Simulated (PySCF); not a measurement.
Magnetic shielding above rings: a mixed set.

NICS = −σ at a ghost point: NICS(0) at the centroid of the ring atoms, NICS(1) 1 Å to either side along the normal of their mean plane, zz for the tensor component along that normal. Level: GIAO PBE0/pcSseg-1 (PySCF, non-relativistic, gas phase) on the GFN2-xTB geometries, one conformer each. Atom numbers follow the mapped SMILES.

Question: Order these rings by mean NICS(1)zz, lowest (most negative) first (ppm).
A. ring C2–C3–N4–C5–C6 in `[F:1][C@@H:2]1[CH:3]=[N:4][CH2:5][CH2:6]1`
B. ring C2–C4–Si5–C6–S7 in `[F:1][C@@:2]1([SiH3:3])[CH2:4][SiH2:5][CH2:6][S:7]1`
C. ring C4–C5–C6–O7–C8–O9 in `[O:1]=[C:2]([OH:3])[C@@H:4]1[CH2:5][CH2:6][O:7][CH2:8][O:9]1`
D. ring C5–C6–N7–C8–N9–N10 in `[CH3:1][Si:2]([CH3:3])([CH3:4])[c:5]1[cH:6][n:7][cH:8][n:9][n:10]1`
E. ring N4–N5–C6–C8–N10 in `[CH2:1]=[CH:2][CH2:3][n:4]1[n:5][c:6]([CH3:7])[c:8]([SiH3:9])[n:10]1`

Answer: E (-31.9), D (-26.7), A (-5.9), B (-4.4), C (2.6).

| SMILES | ring | NICS(0) | NICS(1) | NICS(1)zz | HOMA | rms pucker (Å) | ring atoms with four or more neighbours |
| --- | --- | --- | --- | --- | --- | --- | --- |
| C=CCn1nc(C)c([SiH3])n1 | 5-membered ring with 3 N; formal bonds all aromatic | -12.3 | -13.1 | -31.9 | 0.97 | 0.00 | 0 |
| C[Si](C)(C)c1cncnn1 | 6-membered ring with 3 N; formal bonds all aromatic | -3.1 | -11.0 | -26.7 | 0.98 | 0.01 | 0 |
| F[C@@H]1C=NCC1 | 5-membered ring with N; formal bonds 1 double, 4 single | -1.7 | -4.1 | -5.9 | – | 0.05 | 3 |
| F[C@@]1([SiH3])C[SiH2]CS1 | 5-membered ring with S and Si; formal bonds all single | -6.3 | -4.2 | -4.4 | – | 0.22 | 4 |
| O=C(O)[C@@H]1CCOCO1 | 6-membered ring with 2 O; formal bonds all single | -2.2 | -1.7 | 2.6 | – | 0.22 | 4 |

NICS(0) gives another order. The isotropic NICS(1) gives another order. HOMA uses Krygowski's 1993 parameters; it is left out where a ring has a four-coordinate atom, a triple bond, no multiple bond or a kind of bond without parameters. NICS(1) and NICS(1)zz are means over the two faces.

Run times: 5 timed runs behind this (PBE0/pcSseg-1 NMR shielding; inputs of 12 to 21 atoms) took 15 s to 2.4 min of wall time each (median 2 min), on one thread of Intel Xeon or Intel Xeon at 2.5 GHz (where recorded). Some machines were shared with other jobs, which can slow a run.
